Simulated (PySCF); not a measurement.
**Ionisation energy of Pu(61+) by level of theory**

Pu(61+) [Ar] 3d10 4s2 4p3 [4p1/2^2 4p3/2^1, M_J = 3/2] → Pu(62+) [Ar] 3d10 4s2 4p2 [4p1/2^2, M_J = 0], as a difference of total energies. Calculation: PySCF 2.14, in an even-tempered Gaussian basis (16 s from 11 bohr⁻², ratio 2.8; 14 p from 14 bohr⁻², ratio 2.8; 8 d from 25 bohr⁻², ratio 2.8; 4 f from 60 bohr⁻², ratio 3); the two-component X2C-1e Hamiltonian. Correlated levels: [Ne] frozen; the 78 highest virtual spinors dropped. "Screened" scales the spin-orbit matrix elements by Boettger's factors to mimic the two-electron term; Breit and QED terms are absent.

```json
{"method": "GHF (spin-free)", "ionisation energy (eV)": "4164.3"}
{"method": "GMP2 (spin-free)", "ionisation energy (eV)": "4165.2"}
{"method": "GHF (screened spin-orbit)", "ionisation energy (eV)": "4059.9"}
{"method": "GMP2 (screened spin-orbit)", "ionisation energy (eV)": "4060.9"}
```

Breit and QED terms and the two-electron picture change are absent.

The spin-free rows relax to the high-spin LS determinant and lack the spin-orbit shift.

The labels give the starting determinants; with spin-orbit coupling the two ends relaxed to ⟨J²⟩ = 3.75, ⟨L²⟩ = 2.75, ⟨S²⟩ = 1.59 and ⟨J²⟩ = 0.00, ⟨L²⟩ = 1.45, ⟨S²⟩ = 1.45.

For comparison: 4068 ± 12 eV (theoretical estimate listed by NIST; NIST Atomic Spectra Database, ionization energies).
